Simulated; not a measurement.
The dubnium ion Db4+, 101 electrons, occupied as [Rn] 5f14 6d1.

All-electron calculation, Dirac Kohn-Sham, BLYP, spin-unpolarised, spherical densities, point nucleus; open shells are shared between the two j in proportion to 2j + 1. Program: a radial shooting solver on a logarithmic mesh with Libxc functionals.

Energy parts (Ry):
part                        energy
total                  -79583.3272
kinetic                107817.4476
electron-nucleus      -214827.3030
Hartree                 28664.5315
exchange-correlation    -1238.0032

Orbitals (lengths in bohr, moments of r in powers of bohr; r(max) is where P^2 peaks):
orbital	occ.	eigenvalue (Ry)	<1/r>	<r>	r(max)	small-component weight
1s1/2	2	-11896.99	162.0	0.01100	0.006165	1.76e-01
2s1/2	2	-2346.359	42.32	0.04529	0.03895	4.28e-02
2p1/2	2	-2269.388	42.04	0.03589	0.02651	4.29e-02
2p3/2	4	-1711.150	26.61	0.04810	0.03734	3.38e-02
3s1/2	2	-618.3318	15.02	0.1191	0.1112	1.49e-02
3p1/2	2	-583.8821	14.86	0.1110	0.1021	1.49e-02
3p3/2	4	-450.8530	10.74	0.1328	0.1232	1.22e-02
3d3/2	4	-400.3257	10.65	0.1136	0.09369	1.21e-02
3d5/2	6	-375.9334	9.961	0.1197	0.09903	1.15e-02
4s1/2	2	-171.5943	6.409	0.2564	0.2464	5.69e-03
4p1/2	2	-155.6046	6.274	0.2530	0.2416	5.57e-03
4p3/2	4	-118.7082	4.872	0.2937	0.2810	4.54e-03
4d3/2	4	-94.63625	4.702	0.2862	0.2672	4.32e-03
4d5/2	6	-88.32436	4.458	0.2975	0.2777	4.09e-03
4f5/2	6	-56.61693	4.232	0.2782	0.2295	3.74e-03
4f7/2	8	-54.81448	4.141	0.2835	0.2340	3.65e-03
5s1/2	2	-43.33060	2.929	0.5149	0.4964	2.05e-03
5p1/2	2	-36.57418	2.808	0.5281	0.5048	1.94e-03
5p3/2	4	-26.59025	2.264	0.6119	0.5815	1.53e-03
5d3/2	4	-16.99814	2.049	0.6598	0.6089	1.30e-03
5d5/2	6	-15.54979	1.948	0.6872	0.6320	1.21e-03
6s1/2	2	-9.04737	1.238	1.107	1.021	5.29e-04
6p1/2	2	-6.90550	1.116	1.210	1.094	4.39e-04
6p3/2	4	-5.18340	0.8908	1.453	1.301	3.03e-04
5f5/2	6	-4.72037	1.490	0.8825	0.7159	7.50e-04
5f7/2	8	-4.47362	1.448	0.9072	0.7309	7.15e-04
6d3/2	0.4	-2.87807	0.6582	1.921	1.640	1.65e-04
7s1/2	0	-2.79735	0.5085	2.521	2.336	1.09e-04
6d5/2	0.6	-2.74183	0.6248	2.011	1.723	1.50e-04
7p1/2	0	-2.26759	0.4477	2.850	2.645	8.76e-05
7p3/2	0	-1.95415	0.3898	3.255	3.077	7.20e-05
6f5/2	0	-1.25368	0.3335	3.630	3.220	4.53e-05
6f7/2	0	-1.24427	0.3308	3.670	3.260	4.55e-05

The highest occupied level is 6d5/2 at -37.305 eV. The configuration is held as typed, so some empty levels lie below it. The density falls to 0.001 e/bohr^3 at r = 3.29 bohr. For comparison, the ionisation energy in NIST's Atomic Spectra Database is 43 eV (theoretical). In exact Kohn-Sham theory the highest level is minus the ionisation energy, but local and semilocal functionals leave it too shallow, through self-interaction and a potential that decays too fast; potentials with the right tail come closer. Summed over all electrons, <r^2> = 44.64 bohr^2, which gives a Langevin (diamagnetic) susceptibility term of -35.4 x 10^-6 cm^3/mol.

Beside tabulated values, note that spin-unpolarised runs miss the spin-polarisation part of the exchange energy of open shells.

Cost: the run behind this needed 0.29 s (wall time) on one thread (processor not recorded).
